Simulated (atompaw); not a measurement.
Md PAW (atompaw): all-electron and pseudo phase curves

atompaw 4.2.0.5 input, output lines left out:

```
Md 101
GGA-PBE scalarrelativistic loggrid 2001 logderivrange -7 5 301
7 7 6 5 0 0
7 1 0
6 2 1
5 3 12
0 0 0
c
c
c
c
c
v
v
c
c
c
c
v
v
c
c
c
v
c
v
3
3.00 2.90 1.95 2.50
n
n
y
0.95
n
y
0.35
n
custom rrkj gramschmidtortho sinc
4 0.5 troulliermartins
1.45
1.75
2.10
3.00
3.00
3.00
1.35
1.35
```

The phase is arctan(r·u′/u) with u = r·R(r), unwrapped; energies in Ry, scanned from -7 to 5 Ry. A pole is an energy at which the radial function vanishes at the test radius. The pseudo phase is shifted by a multiple of π to meet the all-electron one at the reference energy, and phase errors are pseudo minus all-electron; the curves can meet again beyond the range given. Levels narrower than the energy grid can be missing from the lists of poles.

```
channel  radius (bohr)  reference energy (Ry)  poles, all-electron      poles, pseudo  unbroken range about the reference energy with phases within 0.05 rad  phase error 1 Ry above the reference energy (rad)
      s           3.01                  -0.37          -4.87, 1.58  -4.87, 1.59, 4.02                                                              below 4.0                                             +0.000
      p           3.01                  -0.08          -2.00, 3.46        -2.01, 1.28                                                              below 0.4                                             -0.543
      d           3.01                  -0.11                 0.68         0.68, 3.61                                                              below 2.2                                             -0.000
      f           3.01                  -0.76          -0.73, 3.60        -0.73, 3.60                                                        the whole range                                             +0.000
```

Phases in the s channel:

| E (Ry) | all-electron | pseudo |
| --- | --- | --- |
| -7.00 | 1.435 | 1.435 |
| -6.76 | 1.433 | 1.433 |
| -6.52 | 1.429 | 1.429 |
| -6.28 | 1.426 | 1.426 |
| -6.04 | 1.422 | 1.422 |
| -5.80 | 1.418 | 1.418 |
| -5.56 | 1.412 | 1.412 |
| -5.32 | 1.405 | 1.405 |
| -5.08 | 1.389 | 1.389 |
| -4.84 | -1.673 | -1.673 |
| -4.60 | -1.730 | -1.730 |
| -4.36 | -1.741 | -1.741 |
| -4.12 | -1.750 | -1.750 |
| -3.88 | -1.758 | -1.758 |
| -3.64 | -1.767 | -1.767 |
| -3.40 | -1.776 | -1.776 |
| -3.16 | -1.787 | -1.787 |
| -2.92 | -1.800 | -1.800 |
| -2.68 | -1.815 | -1.815 |
| -2.44 | -1.832 | -1.832 |
| -2.20 | -1.854 | -1.854 |
| -1.96 | -1.881 | -1.881 |
| -1.72 | -1.916 | -1.916 |
| -1.48 | -1.965 | -1.965 |
| -1.24 | -2.035 | -2.035 |
| -1.00 | -2.147 | -2.147 |
| -0.76 | -2.346 | -2.346 |
| -0.52 | -2.740 | -2.740 |
| -0.28 | -3.417 | -3.417 |
| -0.04 | -3.994 | -3.994 |
| 0.20 | -4.293 | -4.293 |
| 0.44 | -4.450 | -4.450 |
| 0.68 | -4.544 | -4.544 |
| 0.92 | -4.607 | -4.607 |
| 1.16 | -4.653 | -4.653 |
| 1.40 | -4.689 | -4.689 |
| 1.64 | -4.719 | -4.719 |
| 1.88 | -4.745 | -4.745 |
| 2.12 | -4.769 | -4.769 |
| 2.36 | -4.793 | -4.793 |
| 2.60 | -4.817 | -4.816 |
| 2.84 | -4.842 | -4.841 |
| 3.08 | -4.870 | -4.869 |
| 3.32 | -4.903 | -4.902 |
| 3.56 | -4.944 | -4.942 |
| 3.80 | -4.999 | -4.996 |
| 4.04 | -5.076 | -8.136 |
| 4.28 | -5.197 | -8.319 |
| 4.52 | -5.413 | -8.518 |
| 4.76 | -5.839 | -8.905 |
| 5.00 | -6.525 | -9.563 |

The atompaw run behind this needed 13 s of wall time on one thread (processor not recorded).
